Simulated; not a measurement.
Reactions of `CB(N)O[SiH3]`.

Gas-phase electronic energies from the program, PBE0-D4/def2-TZVP geometries. CCSD(T)/CBS is the MP2 limit (def2-TZVPP, def2-QZVPP) plus CCSD(T) − MP2 in def2-TZVPP, frozen cores. This one scheme is used for every species. Each species was taken in one conformer, which may not be the lowest.

Task: Order these by ΔE at CCSD(T)/CBS, lowest first. (An estimate is asked.)
A. `CB(N)O[SiH3]` + NH₃ → `CB(N)N` + `O[SiH3]`
B. `CB(N)O[SiH3]` + H₂O → `NB(O)O[SiH3]` + CH₄
C. `CB(N)O[SiH3]` + CH₃OH → `COB(C)N` + `O[SiH3]`
D. `CB(N)O[SiH3]` + H₂ → `CBN` + `O[SiH3]`
E. `CB(N)O[SiH3]` + HCl → `CB(N)Cl` + `O[SiH3]`

Result: B (-1.14 eV), C (+0.05 eV), E (+0.28 eV), A (+0.37 eV), D (+1.03 eV).

Largest T1 diagnostic: 0.011, for `NB(O)O[SiH3]`.

Wall times of runs on species here: PBE0-D4/def2-TZVP vibrational analysis (12 runs), 0.15 s to 2.8 min each. They ran on 2 to 4 threads of AMD EPYC 7R13 or Intel Xeon Platinum 8375C (where recorded). Some shared hosts; development build.
